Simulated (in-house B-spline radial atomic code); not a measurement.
Checks on a self-consistent run for Th V (Th4+), [He] 2s2 (2p1/2)2 (2p3/2)3 3s2 3p6 3d10 4s2 4p6 4d10 4f14 5s2 5p6 5d10 5f1 6s2 6p6. Method: Dirac-Hartree-Fock, average of the jj configuration, Fermi nucleus of rms radius 5.7848 fm. Calculated with a radial B-spline atomic code at the basis-set limit.

| orbital | q | ε (Eh) | <1/r> | <r²> | small-component weight |
| --- | --- | --- | --- | --- | --- |
| 1s1/2 | 2 | -4074.85065 | 117.828 | 0.000278365 | 0.12098 |
| 2s1/2 | 2 | -768.87697 | 29.7602 | 0.00409094 | 0.028565 |
| 2p1/2 | 2 | -742.51213 | 29.6851 | 0.00283124 | 0.028668 |
| 2p3/2 | 3 | -615.16610 | 22.2337 | 0.00402176 | 0.024382 |
| 3s1/2 | 2 | -198.25803 | 10.9211 | 0.0262135 | 0.0098823 |
| 3p1/2 | 2 | -185.75727 | 10.8283 | 0.0235622 | 0.0098354 |
| 3p3/2 | 4 | -155.77195 | 8.91358 | 0.0295634 | 0.0087042 |
| 3d3/2 | 4 | -135.94259 | 8.77714 | 0.0221468 | 0.0085101 |
| 3d5/2 | 6 | -129.59178 | 8.36026 | 0.0237979 | 0.0081791 |
| 4s1/2 | 2 | -52.84229 | 4.67508 | 0.121573 | 0.003549 |
| 4p1/2 | 2 | -47.07593 | 4.57032 | 0.121287 | 0.0034557 |
| 4p3/2 | 4 | -39.19960 | 3.9245 | 0.147666 | 0.0030312 |
| 4d3/2 | 4 | -29.87160 | 3.74122 | 0.14682 | 0.0028126 |
| 4d5/2 | 6 | -28.34630 | 3.59627 | 0.155589 | 0.0026925 |
| 4f5/2 | 6 | -15.80185 | 3.32264 | 0.15026 | 0.0023457 |
| 4f7/2 | 8 | -15.41372 | 3.26794 | 0.154625 | 0.0022962 |
| 5s1/2 | 2 | -13.23175 | 2.04173 | 0.533561 | 0.001089 |
| 5p1/2 | 2 | -10.89984 | 1.93684 | 0.580456 | 0.0010055 |
| 5p3/2 | 4 | -9.06949 | 1.70452 | 0.703511 | 0.00086418 |
| 5d3/2 | 4 | -5.48367 | 1.48804 | 0.894476 | 0.00068303 |
| 5d5/2 | 6 | -5.19353 | 1.4342 | 0.950514 | 0.00064609 |
| 5f5/2 | 0.42857 | -1.65199 | 0.96229 | 2.14837 | 0.00031181 |
| 5f7/2 | 0.57143 | -1.62541 | 0.944554 | 2.22427 | 0.00030171 |
| 6s1/2 | 2 | -3.32213 | 0.87167 | 2.55272 | 0.00026863 |
| 6p1/2 | 2 | -2.54099 | 0.792922 | 3.04559 | 0.00022855 |
| 6p3/2 | 4 | -2.18973 | 0.701648 | 3.73397 | 0.00018753 |

Electron-electron repulsion V_ee = 9152.7434 hartree.

**Question.** What total energy follows from the eigenvalues?

**Answer.** The eigenvalues count the repulsion twice, so E = Σqε - V_ee = -16754.496 - 9152.743 = -25907.240 hartree; the run printed -25907.240.

**Question.** Does the Dirac virial theorem hold?

**Answer.** For a point nucleus E = -2c²Σq·w, with w the small-component weight. Here Σq·w = 0.68923 and c = 137.0360, so the ratio E/(-2c²Σq·w) is 1.000825; the finite nucleus accounts for the departure from 1.

**Question.** What diamagnetic shielding (Lamb formula) and susceptibility (Langevin formula) do the radii give?

**Answer.** σ = (α²/3)Σq<1/r> = 738.903/(3·137.036²) = 13116 ppm, and χ = -0.79199×10⁻⁶·Σq<r²> = -37.9×10⁻⁶ cm³/mol with Σq<r²> = 47.859 bohr². Both are non-relativistic formulas without the paramagnetism of open shells; for so heavy an element the full relativistic shielding is larger by tens of per cent and can be twice as large.

The calculation behind this needed 1.6 s of wall time on one thread (processor not recorded).
